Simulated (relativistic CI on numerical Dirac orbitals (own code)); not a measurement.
# Rg+: what numerical and physical settings do to a radial Dirac CI calculation

Reference input:

```
atom Rg  Z=111  charge=1  electrons=110
nucleus A=282  rms_radius_fm=6.0522
hamiltonian dirac-coulomb  breit=on  qed=on  c_scale=1
orbitals kli  potential=per-configuration
slater_scale 1
correlation none
mixing on
grid step=0.0125 r_max=161.8
scf mixing=0.4 start=green max_iterations=150 tolerance=2e-08 node_fill=0.05
configurations
  [Rn] 5f14 6d9 7s
end
```

Computed lowest total energy -46038.39483 Ha, first excitation 6121.5 cm⁻¹, 13 SCF steps. Runs with settings changed; * marks those that are bad on purpose:

| Changed | Outcome | Lowest level | ΔE (Ha) | First excitation (cm⁻¹) | SCF steps | Message |
| --- | --- | --- | --- | --- | --- | --- |
| Breit term off, node fill of the KLI weights 0, SCF mixing 0.1 | converged | 6d9.7s 3D_3 | -76.9 | 6143.5 | 21 |  |
| iteration limit 30, Slater scale 0.5 | converged | 6d9.7s 3D_3 | 0.00851 | 3583.3 | 13 |  |
| SCF mixing 0.05 | converged | 6d9.7s 3D_3 | 1.94e-08 | 6121.5 | 20 |  |
| QED terms off, start potential previous | converged | 6d9.7s 3D_3 | -55.1 | 6117.8 | 12 |  |
| SCF mixing 1.8 * | converged | 6d9.7s 3D_3 | 8.2e-09 | 6121.5 | 29 |  |
| SCF tolerance 0.05 * | converged | 6d9.7s 3D_3 | 0.0549 | 6110.7 | 5 |  |

With so few configurations and no correlation, terms lie too far apart (by 10 to 50 % near neutrality), their order can be wrong, and levels of other configurations are missing.
